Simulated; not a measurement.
Reaction (redistribution): `B[S][GaH][SiH3]` + `CB(C)[SiH3]` → `BB(C)C` + `[SiH3][S][GaH][SiH3]`

Calculated with an electronic-structure code (gas phase, PBE0-D4/def2-TZVP geometries, no zero-point term in ΔE). CCSD(T)/CBS is the MP2 limit (def2-TZVPP, def2-QZVPP) plus CCSD(T) − MP2 in def2-TZVPP, frozen cores. For Ga outer-core shells are correlated without core-valence functions, which leaves a few kJ/mol of doubt a bond. Scalar relativity is left out up to krypton. One conformer a species, not always the lowest.

`B[S][GaH][SiH3]`:

Z-matrix (Å, degrees):
```
Si
Ga 1 2.409
H 1 1.488 2 110.5
H 1 1.488 2 110.4 3 120.4
H 1 1.489 2 110.2 3 -119.8
S 2 2.237 1 118.7 3 -60.1
H 2 1.569 1 128.5 3 119.9
B 6 1.779 2 101.7 1 0.2
H 8 1.194 6 117.4 2 180.0
H 8 1.196 6 121.8 2 -0.0
```

`CB(C)[SiH3]`:

```xyz
13

C    -0.193   -1.636    0.011
B    -0.147   -0.078    0.089
C    -1.335    0.724    0.707
Si    1.472    0.887   -0.668
H     0.393   -2.090   -0.791
H     0.280   -1.970    0.951
H    -1.204   -2.054    0.015
H    -1.045    1.626    1.250
H    -1.920    1.082   -0.157
H    -2.017    0.126    1.318
H     1.339    0.940   -2.157
H     1.636    2.290   -0.189
H     2.739    0.153   -0.379
```

`BB(C)C`:

```xyz
12

B    -1.319    1.020    0.636
B    -0.098    0.075    0.047
C     0.552    0.370   -1.356
C     0.453   -1.147    0.872
H    -2.472    0.820    0.365
H    -1.115    1.953    1.364
H     0.454    1.392   -1.727
H     0.009   -0.272   -2.067
H     1.601    0.063   -1.412
H     1.321   -0.756    1.425
H     0.838   -1.950    0.236
H    -0.223   -1.569    1.618
```

`[SiH3][S][GaH][SiH3]`:

```xyz
11

Si   -1.662   -1.241    1.811
S    -0.091   -1.524    0.390
Ga    0.156    0.570   -0.272
Si    1.852    0.967   -1.929
H    -1.977   -2.573    2.386
H    -1.241   -0.324    2.901
H    -2.878   -0.686    1.164
H    -0.803    1.611    0.407
H     2.860    1.928   -1.402
H     1.241    1.566   -3.148
H     2.543   -0.293   -2.309
```

| species | CCSD(T)/CBS(def2) energy (Eh) |
| --- | --- |
| `B[S][GaH][SiH3]` | -2639.22992 |
| `CB(C)[SiH3]` | -395.38582 |
| `BB(C)C` | -130.47941 |
| `[SiH3][S][GaH][SiH3]` | -2904.12965 |

Q: Work out ΔE.

A: ΔE = (-130.47941) + (-2904.12965) − (-2639.22992) − (-395.38582) = 0.00668 Eh = +4.2 kcal/mol.

Largest T1 diagnostic among the species: 0.014.

From PBE to PBE0 (25 % exact exchange), in def2-TZVPP and without D4, ΔE moves by −0.9 kcal/mol. At CCSD(T), def2-SVP lies +4.7 kcal/mol from the extrapolated value and def2-TZVPP +1.3 kcal/mol. Leaving LDA and LC-ωPBE aside and taking each functional with its dispersion term where it has one, the values, not all of them listed here, spread over 2.7 kcal/mol, from BHLYP-D4 to PBE-D4. LDA lies +1.8 kcal/mol from PBE without D4.

Wall-clock times of runs on species here (10 to 13 atoms): PBE-D4/def2-TZVPP single point (4 runs), 1.9 to 5.5 s each on 2 to 4 threads; PBE0-D4/def2-TZVPP single point (4 runs), 2.2 to 6 s each on 2 to 4 threads; BHLYP-D4/def2-TZVPP single point (4 runs), 2.2 to 6.5 s each on 2 to 4 threads; MP2/def2-QZVPP single point (4 runs), 18 to 22 s each on 2 to 4 threads, plus one NVIDIA H100 GPU for one of the runs; PBE0-D4/def2-TZVP relaxation (4 runs), 22 to 79 s each on 2 to 4 threads, plus one NVIDIA H100 GPU for one of the runs; PBE0-D4/def2-TZVP vibrational analysis (4 runs), 69 s to 2.5 min each on 2 to 4 threads, plus one NVIDIA H100 GPU for one of the runs. They ran on AMD EPYC 7R13 or Arm Neoverse V2. The hosts and some GPUs were shared, and the program was a development build.
